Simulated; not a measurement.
`FC(F)(F)C[O][Hf]([Cl])([Cl])[Cl]` + H₂ → `C[O][Hf]([Cl])([Cl])[Cl]` + `FC(F)F`  (hydrogenolysis of a C–C bond)

Calculated with an electronic-structure code (gas phase, PBE0-D4/def2-TZVP geometries, no zero-point term in ΔE). CCSD(T)/CBS is the MP2 limit (def2-TZVPP, def2-QZVPP) plus CCSD(T) − MP2 in def2-TZVPP, frozen cores. This one scheme is used for every species. DFT in def2-TZVPP. def2 core potentials past Kr. For Hf outer-core shells are correlated without core-valence functions, which leaves a few kJ/mol of doubt a bond. Each species was taken in one conformer, which may not be the lowest.

| level | ΔE (kJ/mol) |
| --- | --- |
| PBE-D4 | -40.9 |
| r2SCANh-D4 | -37.4 |
| r2SCAN0-D4 | -39.2 |
| CAM-B3LYP-D4 | -42.5 |

Problem. What does CCSD(T)/CBS give? (Best estimate.)

Solution. The calculation gave: -40.5 kJ/mol. The listed levels differ from it by -0.4, 3.1, 1.3, -2.0 kJ/mol.

Largest T1 diagnostic among the species: 0.014.

The D4 term adds +12.7 kJ/mol with B3LYP and +7.3 kJ/mol with PBE0; it sums over pairs of atoms, weighted by their polarisabilities, and B3LYP, whose exchange is more repulsive, gets the larger term. From BLYP to BHLYP (50 % exact exchange), in def2-TZVPP and without D4, ΔE moves by +3.3 kJ/mol. At CCSD(T), def2-SVP lies +8.2 kJ/mol from the extrapolated value and def2-TZVPP −1.2 kJ/mol.

CCSD(T)/CBS has its own doubt, a few kJ/mol and more with outer-core shells, so smaller differences from it don't rank the levels.

B3LYP here is the variant with VWN-RPA as its local correlation; programs differ in this.

Wall-clock times of runs on species here (2 to 12 atoms): CCSD(T)/def2-SVP single point (4 runs), 0.1 to 7 s each on 2 to 4 threads, plus one NVIDIA H100 GPU for 2 of the runs; PBE0-D4/def2-TZVP relaxation (4 runs), 0.15 to 92 s each on 2 to 4 threads, plus one NVIDIA H100 GPU for 2 of the runs. They ran on AMD EPYC 7R13 or Arm Neoverse V2 (where recorded). Some hosts and some GPUs were shared, and the program was a development build.
